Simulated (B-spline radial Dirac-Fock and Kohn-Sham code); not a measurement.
Successive ionisation energies of lawrencium: Dirac-Fock against NIST

Level of theory: Dirac-Fock ΔSCF + Breit + QED; an atomic code on a B-spline grid. Each value is the difference of the configuration-average energies of two neighbouring ions in their tabulated ground configurations. The model has no electron correlation. NIST's values refer to the lowest levels; many for high charge states are themselves semi-empirical or theoretical. Where a p, d or f shell is open in either ion the computed value averages over both j values and all terms, while the table refers to the lowest levels; that difference holds spin-orbit splitting (largest in heavy or highly charged ions), term energies where several electrons share open shells, and correlation, and it can reach 10 % or more.

| ion | configuration | computed (eV) | NIST (eV) | kind | NIST − computed (eV) |
| --- | --- | --- | --- | --- | --- |
| Lr³⁴⁺ | [Xe] 4f14 5d1 | 1083.3 | 1098 ± 5 | theoretical | +14.67 |
| Lr³⁵⁺ | [Xe] 4f14 | 1323.7 | 1280 ± 60 | theoretical | -43.67 |
| Lr³⁶⁺ | [Kr] 4d10 4f14 5s2 5p5 | 1364.8 | 1320 ± 70 | theoretical | -44.82 |
| Lr³⁷⁺ | [Kr] 4d10 4f14 5s2 5p4 | 1406.3 | 1360 ± 70 | theoretical | -46.30 |
| Lr³⁸⁺ | [Kr] 4d10 4f14 5s2 5p3 | 1448.1 | 1410 ± 70 | theoretical | -38.10 |
| Lr³⁹⁺ | [Kr] 4d10 4f14 5s2 5p2 | 1490.2 | 1570 ± 80 | theoretical | +79.78 |
| Lr⁴⁰⁺ | [Kr] 4d10 4f14 5s2 5p1 | 1532.7 | 1620 ± 80 | theoretical | +87.35 |
| Lr⁴¹⁺ | [Kr] 4d10 4f14 5s2 | 1764.8 | 1760 ± 90 | theoretical | -4.83 |
| Lr⁴²⁺ | [Kr] 4d10 4f14 5s1 | 1813.2 | 1810 ± 90 | theoretical | -3.18 |
| Lr⁴³⁺ | [Kr] 4d10 4f14 | 2178.6 | 2010 ± 100 | theoretical | -168.62 |
| Lr⁴⁴⁺ | [Kr] 4d10 4f13 | 2258.0 | 2100 ± 110 | theoretical | -157.96 |
| Lr⁴⁵⁺ | [Kr] 4d10 4f12 | 2338.3 | 2190 ± 110 | theoretical | -148.34 |
| Lr⁴⁶⁺ | [Kr] 4d10 4f11 | 2419.8 | 2290 ± 110 | theoretical | -129.77 |
| Lr⁴⁷⁺ | [Kr] 4d10 4f10 | 2502.2 | 2380 ± 120 | theoretical | -122.23 |
| Lr⁴⁸⁺ | [Kr] 4d10 4f9 | 2585.7 | 2470 ± 120 | theoretical | -115.73 |
| Lr⁴⁹⁺ | [Kr] 4d10 4f8 | 2670.3 | 2570 ± 120 | theoretical | -100.25 |
| Lr⁵⁰⁺ | [Kr] 4d10 4f7 | 2755.8 | 2670 ± 140 | theoretical | -85.80 |
| Lr⁵¹⁺ | [Kr] 4d10 4f6 | 2842.4 | 2780 ± 140 | theoretical | -62.37 |
| Lr⁵²⁺ | [Kr] 4d10 4f5 | 2930.0 | 2860 ± 150 | theoretical | -69.96 |

Task: Where in this range is the largest relative jump, and why?

Result: From Lr³⁴⁺ (1083.3 eV) to Lr³⁵⁺ (1323.7 eV), a factor of 1.22. The configuration goes from [Xe] 4f14 5d1 to [Xe] 4f14, so the next electron comes out of a deeper subshell.
